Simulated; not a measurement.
Problem. Isoelectronic series with 8 electrons, all held in the configuration [He] 2s2 2p4, which need not be the ground one along the series. All-electron calculation, Dirac Kohn-Sham, BLYP, spin-unpolarised, spherical densities, finite nucleus; open shells are shared between the two j in proportion to 2j + 1; Fermi nuclear charge, rms radius of each element as measured or else 0.836 A^(1/3) + 0.57 fm. Program: a radial shooting solver on a logarithmic mesh with Libxc functionals. Total energies (hartree) and orbital eigenvalues (eV):

ion     E (hartree)      2p3/2      2p1/2
Zn22+   -1428.14037  -2027.227  -2053.933
Br27+   -1982.43044  -2948.525  -3001.203
Zr32+   -2632.26511  -4042.311  -4136.879
Rh37+   -3380.44944  -5309.576  -5467.884
Sn42+   -4230.36362  -6751.490  -7002.639
Cs47+    -5186.0401  -8369.411  -8751.312
Nd52+    -6252.2913  -10164.88  -10726.14
Tb57+    -7434.8295  -12139.65  -12941.82
Yb62+    -8740.4382  -14295.64  -15416.14
Re67+   -10177.4574  -16634.98  -18170.63
Hg72+   -11755.6939  -19160.03  -21231.67
At77+   -13487.2582  -21873.34  -24631.87
Th82+   -15386.3539  -24777.69  -28412.01
Am87+   -17471.9966  -27876.06  -32624.20
Fm92+   -19768.1501  -31171.62  -37336.29
Ds102+  -25114.7462  -38368.45  -48652.45
Mc107+  -28255.4752  -42277.19  -55553.89

Estimate the row of Db97+.

Solution. E (hartree) -22302.9309; 2p3/2 -34667.87; 2p1/2 -42638.03.

Run times: 18 timed runs behind this needed 0.04 s of wall time each, on one thread (processor not recorded).
